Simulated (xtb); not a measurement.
Pt (SMILES [Pt]), triplet (GFN-xTB shapes and energies of metal compounds can be far from the true ones). Base run: GFN1-xTB (xtb).

Geometry (Å):
```xyz
1

Pt     0.0000     0.0000     0.0000
```
Charge 0, spin multiplicity 3.
All else is at xtb's defaults.
Base energy -4.09277 Eh.

Variants of this job, named by their change:

| change | ΔE vs base (kcal/mol) | SCF cycles |
|---|---|---|
| base | 0.000 | 52 |
| charge = 1; multiplicity = 2 | 293.7 | 55 |
| charge = 2; multiplicity = 3 | 1079.2 | 54 |
| charge = 1; multiplicity = 4 | 404.9 | 51 |
| charge = 0; multiplicity = 1 | -98.0 | 55 |
| charge = 0; multiplicity = 7 | 312.8 | 55 |
| charge = 0; multiplicity = 5 | 150.1 | 52 |
| charge = -1; multiplicity = 2 | -148.3 | 30 |

All states are at the same geometry, so the differences are vertical. In GFN-xTB differences between charges lack an empirical shift and aren't ionisation energies, and spin states lack spin polarisation.
